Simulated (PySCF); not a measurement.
Species: NiCpI(PH3), C5H8INiP (singlet state).
Structure used (PBE0-D3(BJ)/def2-SVP), in Å, numbered top down from 1:
```
atom  x, y, z in Å
Ni1    0.2938   -0.1386   -0.4937
C2    -0.6848   -0.3034    1.3277
C3    -0.2856    1.0806    1.1313
C4     1.1087    1.1179    1.0441
C5     1.5731   -0.2415    1.1247
C6     0.4740   -1.0994    1.4136
H7    -1.7122   -0.6472    1.4489
H8    -0.9630    1.9315    1.0698
H9     1.7292    1.9936    0.8643
H10    2.6134   -0.5512    1.0339
H11    0.5173   -2.1768    1.5572
I12    1.9015   -0.6442   -2.3265
P13   -1.2742   -0.0976   -1.9313
H14   -1.1817    0.8261   -3.0011
H15   -2.6088    0.1904   -1.5206
H16   -1.5349   -1.2741   -2.6759
```

Computed at PBE0/pcSseg-1 (pcSseg-2 on Ni, def2-TZVP on I) (PySCF, non-relativistic but for the core potentials past Kr), with Q(61Ni) = 0.162 b: Ni1, 61Ni (I = 3/2): χzz = -115.5 MHz, η = 0.122.

(1) Find the zero-field quadrupole resonance frequencies of 61Ni at Ni1.

## Answers

(1) From ν = (|χ|/2)√(1 + η²/3): ν = 57.89 MHz (nickel bonded to 5 C, I and P).

In a crystal, neighbours and librations shift these lines. Geometry: PBE0-D3(BJ)/def2-SVP; no solvent, vibrations or thermal averaging. Atoms past krypton carry effective core potentials; spin–orbit coupling is left out. With a basis this small, the couplings can be 20 % off. Field gradients at transition-metal nuclei can change strongly with the functional.

The PySCF run behind this (16 atoms in its input) needed 5.2 min of wall time on one thread of Intel Xeon at 2.5 GHz, with a peak memory of 1.4 GiB. The host was shared with other jobs.
